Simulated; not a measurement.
Results of a calculation; reference values are marked as such.
Correlation energies from several functionals, in hartree. Species: Ca16+ [He] 2s2; Og [Rn] 5f14 6d10 7s2 7p6. Code: a radial shooting solver on a logarithmic mesh with Libxc functionals. Model: non-relativistic Kohn-Sham, exchange-only PBE, spin-polarised, spherical densities, point nucleus. Every spin shell is full or empty, so the densities are truly spherical. Functionals are evaluated on that one density, not self-consistently.

| functional | Ca16+ | Og |
|---|---|---|
| PW92 | -0.41412 | -12.883 |
| VWN5 | -0.41594 | -12.931 |
| PZ | -0.41412 | -12.904 |
| Wigner | -0.21819 | -6.4035 |
| Chachiyo | -0.40928 | -12.758 |
| PBE | -0.10937 | -7.8542 |
| PBEsol | -0.13746 | -8.7193 |
| LYP | -0.13834 | -6.5790 |
| AM05 | -0.36352 | -12.232 |
| OP (B88) | -0.15987 | -6.4952 |
| TPSS | -0.11157 | -7.8486 |
| revTPSS | -0.11511 | -7.9033 |
| r2SCAN | -0.11642 | -7.9088 |
| B95 | -0.18017 | -9.8508 |
| Tao-Mo | -0.087832 | -7.7178 |

Of two timed runs behind this, the shorter needed 0.11 s of wall time and the longer 0.54 s, on one thread (processor not recorded).
